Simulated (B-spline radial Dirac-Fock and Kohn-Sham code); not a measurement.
**Magnetic form factor of the 5f shell of Es**

System: the Es atom in the configuration [Rn] 5f12 7s1 (not the ground configuration).

The run's input, task.json:

```json
{"items": [{
  "Z": 99,
  "q": 0,
  "cfg": [[1, 0, 2], [2, 0, 2], [2, 1, 6], [3, 0, 2], [3, 1, 6], [3, 2, 10], [4, 0, 2], [4, 1, 6], [4, 2, 10], [4, 3, 14], [5, 0, 2], [5, 1, 6], [5, 2, 10], [5, 3, 12], [6, 0, 2], [6, 1, 6], [7, 0, 1]],
  "A": 252,
  "rrms": 5.8505,
  "do": ["scatter"],
  "s": [0.0, 0.06, 0.07, 0.09, 0.11, 0.14, 0.17, 0.21, 0.26, 0.33, 0.4, 0.5, 0.62, 0.76, 0.94, 1.16, 1.44, 1.78, 2.2, 2.72, 3.36, 4.16, 5.14],
  "pz": [0, 0.1, 0.2, 0.3, 0.4, 0.5, 0.6, 0.8, 1.0, 1.2, 1.4, 1.6, 1.8, 2.0, 2.5, 3.0, 4.0, 5.0, 7.0, 10.0, 15.0, 20.0, 30.0, 40.0, 60.0, 100.0],
  "hv_scatter": [1000, 5000, 20000, 30000, 50000, 200000, 500000, 1000000]
}]}
```

Launch: `python xray_run.py task.json out`

Calculated with a radial finite-basis atomic code, using relativistic Hartree-Fock (Dirac-Fock) wave functions, averaged over the configuration. ⟨j_K⟩ is the integral of the 5f radial density with the spherical Bessel function j_K(4πsr), s = sin θ/λ.

```tsv
s (Å⁻¹)	⟨j0⟩	⟨j2⟩	⟨j4⟩	⟨j6⟩
0	1.0000	0.0000	0.0000	0.0000
0.06	0.9523	0.0187	0.0003	0.0000
0.07	0.9360	0.0250	0.0005	0.0000
0.09	0.8978	0.0393	0.0011	0.0000
0.11	0.8536	0.0553	0.0023	0.0001
0.14	0.7790	0.0810	0.0050	0.0004
0.17	0.6989	0.1067	0.0090	0.0009
0.21	0.5900	0.1381	0.0162	0.0020
0.26	0.4598	0.1696	0.0276	0.0044
0.33	0.3017	0.1960	0.0457	0.0095
0.4	0.1792	0.2027	0.0638	0.0164
0.5	0.0639	0.1862	0.0849	0.0278
0.62	-0.0024	0.1446	0.0988	0.0416
0.76	-0.0204	0.0905	0.0990	0.0543
0.94	-0.0064	0.0366	0.0818	0.0620
1.16	0.0153	0.0036	0.0515	0.0586
1.44	0.0239	-0.0037	0.0200	0.0426
```

Radial moments of the shell: ⟨r²⟩ = 1.878, ⟨r⁴⟩ = 10.65, ⟨r⁶⟩ = 183.2 in powers of bohr.
